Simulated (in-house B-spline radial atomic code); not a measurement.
Radial electron density of the hassium ion Hs⁸⁺, [Rn] 5f14. All numbers are computed (Dirac-Kohn-Sham LC-wPBE, spherical fractional occupations, exact exchange averaged over the configuration; Fermi nucleus of rms radius 5.96664 fm) with an all-electron radial atomic-structure program (B-spline basis), not measured.

Columns: r (bohr), 4πr²n(r) (electrons per bohr), bar.

```
0.000185    7.154 #
 0.00023    9.765 ##
0.000285    13.08 ###
0.000353     17.3 ###
0.000437    22.63 #####
0.000542    29.38 ######
0.000672    37.77 ########
0.000833    48.07 ##########
 0.00103    60.34 ############
 0.00128    75.21 ###############
 0.00159    92.34 ###################
 0.00197    111.2 ######################
 0.00244    131.1 ##########################
 0.00302    150.8 ##############################
 0.00374    168.5 ##################################
 0.00464    181.9 #####################################
 0.00575    188.6 ######################################
 0.00713    187.3 ######################################
 0.00883    178.9 ####################################
   0.011    167.2 ##################################
  0.0136      160 ################################
  0.0168    163.8 #################################
  0.0209    181.5 ####################################
  0.0259    204.6 #########################################
   0.032      217 ############################################
  0.0397      208 ##########################################
  0.0492    186.4 #####################################
   0.061    179.9 ####################################
  0.0756      201 ########################################
  0.0938    219.2 ############################################
   0.116    197.5 ########################################
   0.144    157.1 ################################
   0.179    152.9 ###############################
   0.221    169.1 ##################################
   0.274      145 #############################
    0.34    91.44 ##################
   0.422    66.49 #############
   0.522    66.84 #############
   0.648    58.55 ############
   0.803    41.21 ########
   0.995     26.1 #####
    1.23    14.61 ###
    1.53    6.021 #
    1.89    1.674 
    2.35   0.2584 
    2.91  0.02078 
    3.61 0.0006991 
    4.47 7.947e-06
```

On this grid the curve has 5 maxima, near 0.00575, 0.032, 0.0938, 0.221, 0.522 bohr.

The 6p3/2 radial function P(r) = rR(r), positive near the nucleus, with its small component Q(r) (sign convention: Q ≈ (P' + κP/r)/2c):

```json
{"r (bohr)": "0.000672", "P": "0.001328", "Q": "-0.0002735"}
{"r (bohr)": "0.00103", "P": "0.002853", "Q": "-0.0005875"}
{"r (bohr)": "0.00159", "P": "0.00614", "Q": "-0.00127"}
{"r (bohr)": "0.00244", "P": "0.01286", "Q": "-0.002672"}
{"r (bohr)": "0.00374", "P": "0.02619", "Q": "-0.005484"}
{"r (bohr)": "0.00575", "P": "0.05146", "Q": "-0.01092"}
{"r (bohr)": "0.00883", "P": "0.09455", "Q": "-0.02053"}
{"r (bohr)": "0.0136", "P": "0.1566", "Q": "-0.03554"}
{"r (bohr)": "0.0209", "P": "0.2144", "Q": "-0.05342"}
{"r (bohr)": "0.032", "P": "0.1995", "Q": "-0.06345"}
{"r (bohr)": "0.0492", "P": "0.02132", "Q": "-0.04684"}
{"r (bohr)": "0.0756", "P": "-0.2507", "Q": "0.001437"}
{"r (bohr)": "0.116", "P": "-0.2096", "Q": "0.03727"}
{"r (bohr)": "0.179", "P": "0.2931", "Q": "0.009394"}
{"r (bohr)": "0.274", "P": "0.2518", "Q": "-0.02578"}
{"r (bohr)": "0.422", "P": "-0.5231", "Q": "-0.0006559"}
{"r (bohr)": "0.648", "P": "-0.1488", "Q": "0.01654"}
{"r (bohr)": "0.995", "P": "0.9479", "Q": "-0.001466"}
{"r (bohr)": "1.53", "P": "0.8639", "Q": "-0.007677"}
{"r (bohr)": "2.35", "P": "0.2209", "Q": "-0.002307"}
{"r (bohr)": "3.61", "P": "0.01249", "Q": "-0.0001365"}
```

The run behind this took 16 s on one thread (processor not recorded).
